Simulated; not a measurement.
Charge is removed step by step from the 6s1/2 level of neutral radon, starting from [Rn]. All-electron calculation, Dirac Kohn-Sham, BLYP, spin-unpolarised, spherical densities, finite nucleus; Fermi nuclear charge, rms radius 5.6915 fm. Program: a radial shooting solver on a logarithmic mesh with Libxc functionals.

| removed (e) | E - E(0) (eV) | eigenvalue (eV) | E minus straight line (eV) |
|---|---|---|---|
| 0 | 0.000 | -21.552 | 0.000 |
| 0.125 | 2.767 | -22.718 | -0.530 |
| 0.25 | 5.680 | -23.905 | -0.914 |
| 0.375 | 8.744 | -25.110 | -1.148 |
| 0.5 | 11.958 | -26.332 | -1.230 |
| 0.625 | 15.327 | -27.571 | -1.158 |
| 0.75 | 18.852 | -28.826 | -0.930 |
| 0.875 | 22.534 | -30.096 | -0.545 |
| 1 | 26.376 | -31.380 | 0.000 |

Removing the whole electron costs 26.376 eV by Delta-SCF, against 21.552 eV from minus the eigenvalue at the starting occupation. Slater's transition state (half an electron removed) gives 26.332 eV. Integrating minus the eigenvalue over the occupation (Janak's theorem) gives 26.376 eV. The mean slope of the eigenvalue, de/dn, is 9.83 eV per electron.

Run times: 9 timed runs behind this needed 0.16 s of wall time each, on one thread (processor not recorded).
